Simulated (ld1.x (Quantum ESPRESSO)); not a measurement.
PBE TM dataset for silver (Ag), scalar-relativistic all-electron reference.

ld1.x (Quantum ESPRESSO) 7.5 was run on this input:

```
&input
   title='Ag', zed=47., rel=1, dft='PBE', iswitch=3,
   config='[Kr] 4d10 5s1 5p0',
   nld=3, rlderiv=3.80, eminld=-3.0, emaxld=5.0, deld=0.02
 /
 &inputp
   pseudotype=2, tm=.true., lloc=0,
   nlcc=.false.,
   file_pseudopw='Ag.UPF', file_wfcaegen='ae.wfc', file_wfcncgen='nc.wfc', file_beta='beta', file_chi='chi'
 /
3
5P  2  1   0.00   0.00  3.50  3.50  0.0
4D  3  2  10.00   0.00  1.95  1.95  0.0
5S  1  0   1.00   0.00  2.55  2.55  0.0
 &test
   configts(1)='4d10 5s1 5p0'
 /
```

Command:

```bash
ld1.x < Ag.in > Ag.out
```

Resulting log (shortened: banner, matrices, multipoles, cross overlaps and the repeated all-electron block are left out):

```
Program LD1 v.7.5
     --------------------------- All-electron run ----------------------------

     Ag
     scalar relativistic calculation

     atomic number is 47.00
     dft =PBE   lsd =0 sic =0 latt =0  beta=0.20 tr2=1.0E-14
     Exchange-correlation= PBE
                           (   1   4   3   4   0   0   0)
     mesh =1237 r(mesh) =  99.46963 a.u. xmin = -7.00 dx = 0.01250
     1 Ry =  13.60569312 eV, c = 137.03599908

     n l     nl                  e(Ry)          e(Ha)          e(eV)
     1 0     1S 1( 2.00)     -1861.7536      -930.8768    -25330.4483
     2 0     2S 1( 2.00)      -274.1154      -137.0577     -3729.5296
     2 1     2P 1( 6.00)      -245.8688      -122.9344     -3345.2153
     3 0     3S 1( 2.00)       -50.2523       -25.1262      -683.7174
     3 1     3P 1( 6.00)       -40.9750       -20.4875      -557.4932
     4 0     4S 1( 2.00)        -6.9861        -3.4931       -95.0511
     4 1     4P 1( 6.00)        -4.3046        -2.1523       -58.5668
     3 2     3D 1(10.00)       -26.3476       -13.1738      -358.4778
     4 2     4D 1(10.00)        -0.5471        -0.2735        -7.4433
     5 0     5S 1( 1.00)        -0.3237        -0.1619        -4.4046
     5 1     5P 1( 0.00)        -0.0541        -0.0271        -0.7367

     final scf error:  5.7E-15 reached in  29 iterations

     Etot =  -10632.075544 Ry,   -5316.037772 Ha, -144656.757108 eV

     Ekin =   11045.682223 Ry,    5522.841111 Ha,  150284.162659 eV
     Encl =  -25700.050737 Ry,  -12850.025369 Ha, -349667.003579 eV
     Eh   =    4320.465290 Ry,    2160.232645 Ha,   58782.924888 eV
     Exc  =    -298.172319 Ry,    -149.086160 Ha,   -4056.841075 eV

     normalization and overlap integrals

     s(1S/1S) =  1.000000  <r> =   0.0311  <r2> =    0.0013  r(max) =   0.0202
     s(2S/2S) =  1.000000  <r> =   0.1349  <r2> =    0.0215  r(max) =   0.1136
     s(2P/2P) =  1.000000  <r> =   0.1177  <r2> =    0.0169  r(max) =   0.0907
     s(3S/3S) =  1.000000  <r> =   0.3685  <r2> =    0.1553  r(max) =   0.3328
     s(3P/3P) =  1.000000  <r> =   0.3676  <r2> =    0.1569  r(max) =   0.3246
     s(4S/4S) =  1.000000  <r> =   0.9120  <r2> =    0.9431  r(max) =   0.8186
     s(4P/4P) =  1.000000  <r> =   1.0010  <r2> =    1.1499  r(max) =   0.8714
     s(3D/3D) =  1.000000  <r> =   0.3458  <r2> =    0.1425  r(max) =   0.2725
     s(4D/4D) =  1.000000  <r> =   1.4179  <r2> =    2.5077  r(max) =   1.0381
     s(5S/5S) =  1.000000  <r> =   3.1661  <r2> =   11.7172  r(max) =   2.4902
     s(5P/5P) =  1.000000  <r> =   5.3534  <r2> =   35.0967  r(max) =   3.8569

     ------------------------ End of All-electron run ------------------------

     --------------------- Generating NC pseudopotential ---------------------

      Generating local pot.: lloc=0, matching radius rcloc =   2.5500

      Wfc   5P  rcut= 3.490  Using Troullier-Martins method

      Wfc   4D  rcut= 1.964  Using Troullier-Martins method

     ------------------- End of pseudopotential generation -------------------

     Computing logarithmic derivative in   3.78529
     Computing logarithmic derivative in   3.78529
     Computing the partial wave expansion
       no projector for channel:   0
     R is outside the sphere for l=    1 j= 0.00
     R is outside the sphere for l=    2 j= 0.00

     ---------------------- Testing the pseudopotential ----------------------

     Ag
     scalar relativistic calculation

     atomic number is 47.00   valence charge is 11.00
     dft =PBE   lsd =0 sic =0 latt =0  beta=0.20 tr2=1.0E-14
     mesh =1237 r(mesh) =  99.46963 xmin = -7.00 dx = 0.01250

     n l     nl             e AE (Ry)        e PS (Ry)    De AE-PS (Ry)
     3 2     4D   1(10.00)       -0.54707       -0.54707        0.00000
     1 0     5S   1( 1.00)       -0.32373       -0.32374        0.00000
     2 1     5P   1( 0.00)       -0.05415       -0.05415        0.00000

     eps = 2.6E-15  iter = 22

     Etot =  -10632.075544 Ry,   -5316.037772 Ha, -144656.757108 eV
     Etotps =   -73.624444 Ry,     -36.812222 Ha,   -1001.711596 eV

     Ekin =      64.277038 Ry,      32.138519 Ha,     874.533660 eV
     Encl =    -121.176986 Ry,     -60.588493 Ha,   -1648.696879 eV
     Ehrt =      71.244671 Ry,      35.622335 Ha,     969.333125 eV
     Ecxc =     -11.504223 Ry,      -5.752112 Ha,    -156.522929 eV
     Epseu=     -76.464945 Ry,     -38.232472 Ha,   -1040.358572 eV

     ---------------------- End of pseudopotential test ----------------------
```

Generation and configuration tests took about 2.2 s on one core of a shared server CPU.

Transferability test of the new file with ld1.x, input:

```
&input
   title='Ag', zed=47., rel=1, dft='PBE', iswitch=2,
   config='[Kr] 4d10 5s1 5p0'
 /
 &test
   file_pseudo='Ag.UPF', nconf=8,
   configts(1)='4d10 5s1 5p0',
   configts(2)='4d10 5s0 5p0',
   configts(3)='4d9 5s0 5p0',
   configts(4)='4d8 5s0 5p0',
   configts(5)='4d10 5s0.5 5p0',
   configts(6)='4d9 5s1 5p1',
   configts(7)='4d10 5s0 5p1',
   configts(8)='4d9 5s2 5p0'
 /
```

```bash
ld1.x < Ag.test.in > Ag.test.out
```

Pseudopotential blocks of its output, shortened (energy terms left out):

```
     ---------------------- Testing the pseudopotential ----------------------

     n l     nl             e AE (Ry)        e PS (Ry)    De AE-PS (Ry)
     3 2     4D   1(10.00)       -0.54707       -0.54707        0.00000
     1 0     5S   1( 1.00)       -0.32373       -0.32374        0.00000
     2 1     5P   1( 0.00)       -0.05415       -0.05415        0.00000

     eps = 2.4E-15  iter = 22

     Etot =  -10632.075544 Ry,   -5316.037772 Ha, -144656.757108 eV
     Etotps =   -73.624444 Ry,     -36.812222 Ha,   -1001.711596 eV

     ---------------------- End of pseudopotential test ----------------------

          ---------------------- Testing the pseudopotential ----------------------

     n l     nl             e AE (Ry)        e PS (Ry)    De AE-PS (Ry)
     3 2     4D   1(10.00)       -1.14941       -1.14615       -0.00326
     1 0     5S   1( 0.00)       -0.82952       -0.82809       -0.00144
     2 1     5P   1( 0.00)       -0.46274       -0.46238       -0.00036

     eps = 1.5E-15  iter =  7

     Etot =  -10631.505396 Ry,   -5315.752698 Ha, -144648.999850 eV
     Etotps =   -73.054727 Ry,     -36.527364 Ha,    -993.960201 eV
     dEtot_ae =       0.570148 Ry
     dEtot_ps =       0.569717 Ry,   Delta E=       0.000431 Ry

     ---------------------- End of pseudopotential test ----------------------

          ---------------------- Testing the pseudopotential ----------------------

     n l     nl             e AE (Ry)        e PS (Ry)    De AE-PS (Ry)
     3 2     4D   1( 9.00)       -2.12347       -2.13951        0.01604  !
     1 0     5S   1( 0.00)       -1.52825       -1.52529       -0.00296
     2 1     5P   1( 0.00)       -1.05448       -1.05332       -0.00116

     eps = 4.0E-16  iter =  9

     Etot =  -10629.880051 Ry,   -5314.940025 Ha, -144626.885902 eV
     Etotps =   -71.423988 Ry,     -35.711994 Ha,    -971.772856 eV
     dEtot_ae =       2.195493 Ry
     dEtot_ps =       2.200457 Ry,   Delta E=      -0.004964 Ry

     ---------------------- End of pseudopotential test ----------------------

          ---------------------- Testing the pseudopotential ----------------------

     n l     nl             e AE (Ry)        e PS (Ry)    De AE-PS (Ry)
     3 2     4D   1( 8.00)       -3.21492       -3.26034        0.04542  !
     1 0     5S   1( 0.00)       -2.31048       -2.31315        0.00267
     2 1     5P   1( 0.00)       -1.74292       -1.74722        0.00430

     eps = 4.2E-17  iter =  9

     Etot =  -10627.219911 Ry,   -5313.609956 Ha, -144590.692866 eV
     Etotps =   -68.733329 Ry,     -34.366665 Ha,    -935.164588 eV
     dEtot_ae =       4.855632 Ry
     dEtot_ps =       4.891115 Ry,   Delta E=      -0.035483 Ry

     ---------------------- End of pseudopotential test ----------------------

          ---------------------- Testing the pseudopotential ----------------------

     n l     nl             e AE (Ry)        e PS (Ry)    De AE-PS (Ry)
     3 2     4D   1(10.00)       -0.83550       -0.83405       -0.00145
     1 0     5S   1( 0.50)       -0.56705       -0.56660       -0.00045
     2 1     5P   1( 0.00)       -0.24582       -0.24573       -0.00009

     eps = 7.7E-15  iter = 35

     Etot =  -10631.853820 Ry,   -5315.926910 Ha, -144653.740399 eV
     Etotps =   -73.402766 Ry,     -36.701383 Ha,    -998.695505 eV
     dEtot_ae =       0.221724 Ry
     dEtot_ps =       0.221679 Ry,   Delta E=       0.000045 Ry

     ---------------------- End of pseudopotential test ----------------------

          ---------------------- Testing the pseudopotential ----------------------

     n l     nl             e AE (Ry)        e PS (Ry)    De AE-PS (Ry)
     3 2     4D   1( 9.00)       -0.92072       -0.93805        0.01733  !
     1 0     5S   1( 1.00)       -0.49606       -0.49490       -0.00116
     2 1     5P   1( 1.00)       -0.15316       -0.15227       -0.00089

     eps = 6.2E-16  iter = 20

     Etot =  -10631.445495 Ry,   -5315.722747 Ha, -144648.184856 eV
     Etotps =   -72.986114 Ry,     -36.493057 Ha,    -993.026670 eV
     dEtot_ae =       0.630049 Ry
     dEtot_ps =       0.638330 Ry,   Delta E=      -0.008281 Ry

     ---------------------- End of pseudopotential test ----------------------

          ---------------------- Testing the pseudopotential ----------------------

     n l     nl             e AE (Ry)        e PS (Ry)    De AE-PS (Ry)
     3 2     4D   1(10.00)       -0.69327       -0.69194       -0.00133
     1 0     5S   1( 0.00)       -0.42303       -0.42232       -0.00071
     2 1     5P   1( 1.00)       -0.12424       -0.12416       -0.00008

     eps = 6.6E-15  iter = 12

     Etot =  -10631.791410 Ry,   -5315.895705 Ha, -144652.891267 eV
     Etotps =   -73.340537 Ry,     -36.670269 Ha,    -997.848846 eV
     dEtot_ae =       0.284134 Ry
     dEtot_ps =       0.283907 Ry,   Delta E=       0.000227 Ry

     ---------------------- End of pseudopotential test ----------------------

          ---------------------- Testing the pseudopotential ----------------------

     n l     nl             e AE (Ry)        e PS (Ry)    De AE-PS (Ry)
     3 2     4D   1( 9.00)       -0.78718       -0.80361        0.01643  !
     1 0     5S   1( 2.00)       -0.40805       -0.40676       -0.00129
     2 1     5P   1( 0.00)       -0.09034       -0.08915       -0.00119

     eps = 4.5E-15  iter = 16

     Etot =  -10631.775891 Ry,   -5315.887945 Ha, -144652.680124 eV
     Etotps =   -73.316409 Ry,     -36.658205 Ha,    -997.520563 eV
     dEtot_ae =       0.299653 Ry
     dEtot_ps =       0.308035 Ry,   Delta E=      -0.008383 Ry

     ---------------------- End of pseudopotential test ----------------------
```
